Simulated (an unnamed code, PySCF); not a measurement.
Gas-phase reaction 5 R1 + R2 → P1 + P2 + 2 P3 + 2 P4, each structure at its B3LYP-D3(BJ)/def2-TZVP stationary point, reached from a drawn start (curvature not checked).
P1, CH4 (SMILES C) (charge 0, multiplicity 1):
```
atom    x (Å)    y (Å)    z (Å)
----  -------  -------  -------
C      0.0000   0.0000   0.0000
H      0.6289   0.6289   0.6289
H     -0.6289  -0.6289   0.6289
H      0.6289  -0.6289  -0.6289
H     -0.6289   0.6289  -0.6289
```
R1, H2 (SMILES [H][H]) (charge 0, multiplicity 1):
```csv
atom,x (Å),y (Å),z (Å)
H,0.0000,0.0000,0.3720
H,0.0000,0.0000,-0.3720
```
P2, H2O (SMILES O) (charge 0, multiplicity 1):
```xyz
3

O      0.0000     0.0000     0.3896
H      0.0000     0.7650    -0.1949
H      0.0000    -0.7650    -0.1949
```
P3: HF (SMILES F), charge 0, multiplicity 1.
P4, SiH4 (SMILES [SiH4]) (charge 0, multiplicity 1, Z-matrix in Å and degrees):
```
Si
H 1 1.4803
H 1 1.4803 2 109.47
H 1 1.4803 2 109.47 3 120.00
H 1 1.4803 2 109.47 3 -120.00
```
R2: CH6F2OSi2 (SMILES C[Si](F)(F)O[SiH3]), charge 0, multiplicity 1.

P less R. No zero-point or thermal terms. One arrangement of each flexible species, with no search for the lowest.

Codes used: unnamed code; PySCF for M06-2X. All values are computed, each at the level named.

**Question.** What reaction energy does M06-2X/def2-TZVPP give?

**Answer.** 108.9 kcal/mol

**Question.** Predict the reaction energy from SVWN5/def2-TZVPP.

**Answer.** 93.0 kcal/mol

**Question.** Give the reaction energy at the level HF/cc-pV(Q+d)Z.

**Answer.** 95.6 kcal/mol
